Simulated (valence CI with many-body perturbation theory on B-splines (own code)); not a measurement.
**Es94+: one-electron terms**

Calculated by relativistic CI+MBPT: three valence electrons over a frozen Dirac-Fock core [He], a basis of 11 s, 11 p, 9 d, 7 f, 5 g, 2 h, 1 i functions for each j, with the one-electron correlation potential Σ1 (screened to all orders), the two-electron term Σ2, the three-electron term Σ3, Breit, model QED; selected single and double excitations, second order for the rest (own B-spline code, finite nucleus).

No measured spectrum was set against this ion. As an estimate, large intervals hold to a few tenths of a per cent, small ones and those within an open d or f shell to about a per cent.

These are the spectroscopic orbitals of the CI (the correlating ones are not listed), shaped by the core and the other valence electrons. h is the expectation value of the core's Dirac-Fock operator, without the valence repulsion; Σ1 is computed up to l = 3 at one energy for each symmetry, that of its lowest orbital but kept below the first core excitation, so for empty shells it is not the orbital's own correlation shift; Breit and QED include the response of the core.

```
Orbital  h (hartree)  Σ1 (cm⁻¹)  Breit (cm⁻¹)  QED (cm⁻¹)  ⟨r⟩ (bohr)
  2s1/2      -1453.8      -2016        365184      513198     0.04880
  3s1/2      -616.85       -544         98555      146306      0.1174
  4s1/2      -335.64       -217         37921       58977      0.2180
  5s1/2      -209.96       -107         18638       29260      0.3500
  2p1/2        -1442      -7382        752030       83868     0.03883
  3p1/2      -613.74      -1801        190912       18053      0.1080
  4p1/2      -334.42       -701         71364        6938      0.2089
  5p1/2      -209.36       -343         34798        3383      0.3412
  2p3/2      -1217.9      -2515        171061       91916     0.04922
  3p3/2      -546.87       -634         50800       24614      0.1231
  4p3/2      -306.64       -253         29840       10002      0.2291
  5p3/2      -195.35       -126         15100        5019      0.3666
  3d3/2      -546.02       -275          6137        1156      0.1028
  4d3/2      -306.28       -124          3434        1015      0.2090
  5d3/2      -195.17      -65.1          1569         624      0.3468
  3d5/2      -530.08       -195          1809        7444      0.1075
  4d5/2      -299.48      -86.7          1026        3595      0.2148
  5d5/2      -191.68      -45.3           484        1933      0.3538
  4f5/2      -299.44      -19.1          35.2        -767      0.1837
  5f5/2      -191.66      -11.1          29.5        -355      0.3229
  4f7/2      -296.25      -16.6          10.9         788      0.1868
  5f7/2      -190.02       -9.5           9.1         441      0.3265
  5g7/2      -190.01                      0.1        -264      0.2845
  5g9/2      -189.05                      0.0         211      0.2869
```

Among the shells of the start configuration 2s2 2p1, Σ1 is largest in size for 2p1/2, where it is 0.0023 % of h.

Lowest root of each symmetry, sizes in configuration state functions:

```tsv
J	Parity	Roots	Reference	Variational	Second order	Change by selected CI (cm⁻¹)	Change by second order (cm⁻¹)
1/2	even	20	50	11711	3608	-31279	0
3/2	even	22	70	18327	12086	-16717	0
5/2	even	17	66	21968	17857	-19231	-1
7/2	even	6	41	14799	14988	-7931	-4
9/2	even	2	23	8823	8300	-11406	-2
1/2	odd	20	48	11692	6463	-27762	0
3/2	odd	26	72	19668	10775	-20358	0
5/2	odd	17	62	20317	15594	-20031	-1
7/2	odd	8	43	14610	15205	-14104	-2
9/2	odd	2	20	6416	11057	-8065	-4
```

The run behind this needed 2.3 min on one thread of Arm Neoverse V2. The host was shared, so the time is rough.
